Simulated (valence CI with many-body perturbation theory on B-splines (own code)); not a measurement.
**Sensitivity of CI+MBPT for Db³²⁺**

Calculated by relativistic CI+MBPT: five valence electrons over a frozen Dirac-Fock core [Xe] 4f14, a basis of 6 s, 6 p, 5 d, 5 f, 1 g functions for each j, with the one-electron correlation potential Σ1 (screened to all orders), the two-electron term Σ2, the three-electron term Σ3, Breit, model QED; selected single and double excitations, second order for the rest, scaled by the run's own slope (own B-spline code, finite nucleus).

The last digits are not significant, and no measured levels were compared; by estimate large intervals hold to a few tenths of a per cent, small ones and those within an open d or f shell to about a per cent. Only levels of the ground parity were solved; by the run's estimate the other parity begins above the list, which can be wrong where configurations are misplaced.

The reference run has the lowest level (5d3/2^4 5d5/2) J=5/2 and an ionisation energy of 1023.44 eV. Its largest variational space holds 10000 state functions.

Levels are named by their leading jj configuration (3d3/2^4 stands for four electrons in 3d with j = 3/2), which in mixed levels can hold well under half, so a name can repeat and another be missing. Letters in brackets count levels of one name in rising energy.

Changed runs:
A. box radius (bohr) 5.7105 → 3.05
B. lowest core n in screening and Σ2 4 → 4
C. scale of Σ2 1 → 0.8
D. scale of Σ1 1 → -1 (bad on purpose)

Excitation energies of the reference run in cm⁻¹, and shifts in cm⁻¹:

```tsv
Level	Reference	A	B	C	D
(5d3/2^3 5d5/2^2) J=5/2 [a]	176734	+0.8	0	-335	-3623
(5d3/2^3 5d5/2^2) J=7/2 [a]	203675	+1.8	0	-37	-3600
(5d3/2^3 5d5/2^2) J=3/2 [a]	207170	+1.4	0	-275	-3602
(5d3/2^3 5d5/2^2) J=11/2	210577	+1.5	0	+180	-3621
(5d3/2^3 5d5/2^2) J=9/2	220372	+2.4	0	+184	-3657
(5d3/2^3 5d5/2^2) J=5/2 [b]	228023	+2.7	0	-38	-3665
(5d3/2^3 5d5/2^2) J=1/2	236257	+2.5	0	-122	-3731
(5d3/2^3 5d5/2^2) J=7/2 [b]	237704	+2.8	0	+185	-3640
(5d3/2^3 5d5/2^2) J=3/2 [b]	277593	+2.8	0	-286	-3744
(5d3/2^2 5d5/2^3) J=5/2 [a]	378118	+1.7	0	-690	-7157
(5d3/2^2 5d5/2^3) J=7/2 [a]	398824	+2.6	0	-338	-7224
(5d3/2^2 5d5/2^3) J=11/2	403399	+2.4	0	-46	-7238
Ionisation energy (eV)	1023.44	+0.0022	0	-0.48	-4.52
```

No effect on these energies: B.

Cost: 5 timed runs behind this took 83 to 93 s of wall time each (median 91 s), on one thread of Arm Neoverse V1. The hosts were shared with other jobs.
